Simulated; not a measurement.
Reactions of C2H6AlFO (`C[O][Al]([CH3])[F]`).

Isolated molecules relaxed with PBE0-D4/def2-TZVP; ΔE leaves out vibrations. CCSD(T)/CBS adds triple-zeta CCSD(T) − MP2 to the extrapolated MP2 energy (def2 sets, frozen cores). This one scheme is used for every species. DFT in def2-TZVPP. def2 core potentials past Kr. For Hf, Sn outer-core shells are correlated without core-valence functions, which leaves a few kJ/mol of doubt a bond. One conformer a species, not always the lowest.

```csv
reaction,MP2/CBS(def2) (kJ/mol),r2SCAN-D4 (kJ/mol),PBE-D4 (kJ/mol),ωB97X-V (kJ/mol)
`C[O][Al]([CH3])[F]` + `[OH][Sn][OH]` → `C[O][Sn][OH]` + `[CH3][Al]([OH])[F]`,-3,0,-2,0
`C[O][Al]([CH3])[F]` + `[OH][Al]([OH])[O][SiH3]` → `C[O][Al]([F])[O][SiH3]` + `[CH3][Al]([OH])[OH]`,8,9,10,10
`C[O][Al]([CH3])[F]` + `OBCl` → `COBCl` + `C[O][AlH][F]`,109,105,102,96
`C[O][Al]([CH3])[F]` + `C[NH][AlH][SH]` → `C[N](C)[AlH][SH]` + `C[O][AlH][F]`,78,80,75,73
`C[O][Al]([CH3])[F]` + acetylene → `C#[C][Al]([CH3])[F]` + CH₃OH,76,75,70,76
`C[O][Al]([CH3])[F]` + `N=C([SiH3])CCl` → `C[O][Al]([F])[Cl]` + `CCC(=N)[SiH3]`,-171,-164,-151,-165
`C[O][Al]([CH3])[F]` + H₂S → `[CH3][Al]([F])[SH]` + CH₃OH,21,21,16,24
`C[O][Al]([CH3])[F]` + `C[S][Hf]([OH])([F])[Cl]` → `C[O][Hf]([F])([Cl])[S]C` + `[CH3][Al]([OH])[F]`,-21,-17,-17,-16
`C[O][Al]([CH3])[F]` + `F[SiH3]` → `[CH3][Al]([F])[SiH2]F` + CH₃OH,159,148,126,146
`C[O][Al]([CH3])[F]` + `OCCCF` → `[CH3][Al]([F])[CH2]F` + `COCCO`,205,193,180,190
```

Question: Give the CCSD(T)/CBS values in the same order. (Best estimate.)

Answer: The calculation gave: -1, 8, 103, 77, 75, -168, 22, -19, 149, 197 kJ/mol.

Largest T1 diagnostic: 0.018, for `[OH][Sn][OH]`.

Wall-clock times of runs on species here (3 to 14 atoms): PBE-D4/def2-TZVPP single point (27 runs), 0.2 to 14 s each on 2 to 4 threads, plus one NVIDIA H100 GPU for 4 of the runs; PBE0-D4/def2-TZVP vibrational analysis (17 runs), 2.9 s to 5.3 min each on 2 to 4 threads. They ran on various AMD EPYC, Arm Neoverse and Intel Xeon processors (where recorded). Some hosts and some GPUs were shared with other jobs. The program was a development build.
